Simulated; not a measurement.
One composition, many first guesses: MgHF, each drawn as H–Mg–F (bent starts are labelled by the angle at Mg, in degrees). Multiplicity 1 throughout.

The numbers are results of frozen-core CCSD(T)/def2-TZVP, restricted, not measurements.

```
      start  first stationary point     final structure  point group  ΔE (kcal/mol)
-  --------  ----------------------  ------------------  -----------  -------------
A    linear                 minimum  same bonds, linear          C∞v            0.0
B  bent 150                 minimum  same bonds, linear          C∞v            0.0
C  bent 120                 minimum  same bonds, linear          C∞v            0.0
D   bent 90                 minimum  same bonds, linear          C∞v            0.0
```

ΔE is the electronic energy of the final structure above the lowest one found. Bonds are judged by distance (1.2 times the sum of covalent radii, 1.32 for bridging hydrogen, 1.5 where pieces are held stiffly; atoms across a flat four-ring of two O, N, S or halogen bridges, and doubly bridged s-block atoms, are not joined). A few starts can't show that the lowest structure is among them.
Frozen core orbitals: 2, fewer than the noble-gas cores hold.
